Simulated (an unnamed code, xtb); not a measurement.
Pulling on the Ga1–H2 bond in GaH3 (SMILES [GaH3]) (multiplicity 1 held, fragments rigid). Energies count from the point at 1.570 Å.
Geometry at that point (charge 0, multiplicity 1):
```
atom    x (Å)    y (Å)    z (Å)
----  -------  -------  -------
Ga     0.0000   0.0000   0.0000
H      1.5659  -0.1090  -0.0205
H     -0.8774  -1.3017   0.0061
H     -0.6885   1.4107   0.0144
```

Restricted levels (R-, RO-) in cc, def2 and unpolarised 6-31G sets keep to the state of the molecule at rest. Unrestricted levels (U-) break spin symmetry where that is lower. Active spaces are followed from a long bond inwards. Full CI gives the lowest state of the spin. Levels need not reach the same state.

Correlated levels freeze the cores. Filled d and f shells under p-block atoms count as core.

Codes used: unnamed code (Gaussian basis) for Hartree–Fock, density functionals and correlated methods; xtb for the GFN methods.  The GFN methods have no spin term and hold the electronic entropy of 300 K.

| level | energy at R = 5.024 Å (kcal/mol) |
|---|---|
| GFN2-xTB | 92.68 |
| R-HF/cc-pVDZ | 154.74 |
| U-HF/cc-pVDZ | 64.46 |
| U-SCS-MP2/cc-pVDZ | 79.78 |
| R-CCSD(T)/cc-pVDZ | 74.52 |
| R-CCSDT/cc-pVDZ | 80.72 |
| SC-NEVPT2 on CASSCF(2,2)/cc-pVDZ | (withheld) |
| FIC-MRCISD on CASSCF(2,2)/cc-pVDZ | 80.36 |
| FCI/cc-pVDZ | 80.45 |

R-CCSD(T) falls below full CI here (74.52 against 80.45 kcal/mol): this is a failure of the method on a closed-shell reference at a broken bond, not the bond's true energy.

Q: Complete the blanks.

A: 
- SC-NEVPT2 on CASSCF(2,2)/cc-pVDZ, energy at R = 5.024 Å (kcal/mol): 77.99

Doubts at one or more of the structures used: a restricted determinant that unrestricted orbitals would lower (R-HF/cc-pVDZ, R-CCSD(T)/cc-pVDZ, R-CCSDT/cc-pVDZ); a spin-contaminated determinant (U-HF/cc-pVDZ, U-SCS-MP2/cc-pVDZ); other coupled-cluster roots lie near (R-CCSD(T)/cc-pVDZ, R-CCSDT/cc-pVDZ); T1 above 0.05 (R-CCSD(T)/cc-pVDZ, R-CCSDT/cc-pVDZ).

The unnamed code is an electronic-structure program.
